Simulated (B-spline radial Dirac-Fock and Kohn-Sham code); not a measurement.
# EELS cross sections of the Hs P3 (6p3/2) edge

System: the Hs atom, configuration [Rn] 5f14 6d6 7s2 (predicted ground configuration). Method: the first Born approximation with generalised oscillator strengths from a Dirac-Hartree-Slater potential (longitudinal and transverse terms; continuum final states only, so no white lines or fine structure). Computed with a radial atomic solver. The edge is taken at 45.50 eV (orbital energy of the model).

Edge shape dσ/dE in barn per eV:

| E − edge (eV) | 200 kV, 10 mrad | 200 kV, 20 mrad | 200 kV, 100 mrad |
| --- | --- | --- | --- |
| 1 | 5160 | 5410 | 5430 |
| 3 | 4650 | 4910 | 4930 |
| 6 | 3900 | 4170 | 4180 |
| 10 | 3110 | 3400 | 3420 |
| 15 | 2410 | 2730 | 2750 |
| 20 | 1850 | 2190 | 2210 |
| 30 | 1090 | 1410 | 1440 |
| 40 | 672 | 969 | 1010 |
| 50 | 432 | 703 | 749 |
| 65 | 236 | 454 | 515 |
| 80 | 136 | 291 | 357 |
| 100 | 73.4 | 161 | 218 |
| 125 | 40.7 | 93.0 | 137 |
| 150 | 25.2 | 59.9 | 101 |
| 200 | 11.9 | 26.1 | 62.8 |
| 250 | 6.83 | 12.6 | 41.2 |
| 300 | 4.38 | 7.09 | 28.6 |

For the first setting the maximum lies 1 eV above the edge. The intensity 300 eV above the edge is 0.085 % of the maximum.
